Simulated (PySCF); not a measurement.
C2H9PSi. Atoms are numbered in the order given.

```xyz
13

Si    -0.3870     0.3856     0.2595
C      0.0079     1.7975    -0.9191
C     -1.8963    -0.5743    -0.3208
P      1.3260    -1.0910     0.4847
H     -0.6361     0.9359     1.6309
H      0.2173     1.4132    -1.9297
H      0.8891     2.3631    -0.5799
H     -0.8412     2.4966    -0.9877
H     -2.1371    -1.3906     0.3770
H     -1.7211    -1.0152    -1.3148
H     -2.7748     0.0863    -0.3926
H      1.5460    -1.1870    -0.9259
H      2.3164    -0.0744     0.6571
```

Geometry optimised at PBE0-D3(BJ)/def2-SVP. Other conformers were not sampled.

Computed with CAM-B3LYP/def2-TZVP run with PySCF.

Atomic charges (e):

```csv
atom,Mulliken,meta-Löwdin,IAO,Löwdin
Si1,0.32,0.71,0.83,0.09
C2,-0.46,-0.59,-0.72,-0.46
C3,-0.48,-0.59,-0.72,-0.46
P4,-0.21,-0.16,-0.10,0.07
H5,-0.05,-0.12,-0.15,-0.03
H6,0.13,0.12,0.15,0.13
H7,0.13,0.13,0.15,0.13
H8,0.13,0.12,0.15,0.13
H9,0.14,0.13,0.16,0.13
H10,0.13,0.12,0.15,0.13
H11,0.13,0.12,0.15,0.13
H12,0.05,0.00,-0.03,0.01
H13,0.05,0.01,-0.02,0.01
```

Question: Give the Mayer and Wiberg (Löwdin basis) orders of the bonds. (Estimate from the structure and the level; the computed values follow.)

Answer: 
```json
[
 {"bond": "Si1–C2", "Mayer": "0.95", "Wiberg": "1.21"},
 {"bond": "Si1–C3", "Mayer": "0.97", "Wiberg": "1.21"},
 {"bond": "Si1–P4", "Mayer": "1.06", "Wiberg": "1.29"},
 {"bond": "Si1–H5", "Mayer": "0.96", "Wiberg": "0.90"},
 {"bond": "C2–H6", "Mayer": "0.95", "Wiberg": "0.90"},
 {"bond": "C2–H7", "Mayer": "0.96", "Wiberg": "0.91"},
 {"bond": "C2–H8", "Mayer": "0.95", "Wiberg": "0.90"},
 {"bond": "C3–H9", "Mayer": "0.96", "Wiberg": "0.90"},
 {"bond": "C3–H10", "Mayer": "0.95", "Wiberg": "0.90"},
 {"bond": "C3–H11", "Mayer": "0.95", "Wiberg": "0.90"},
 {"bond": "P4–H12", "Mayer": "0.95", "Wiberg": "0.97"},
 {"bond": "P4–H13", "Mayer": "0.96", "Wiberg": "0.98"}
]
```
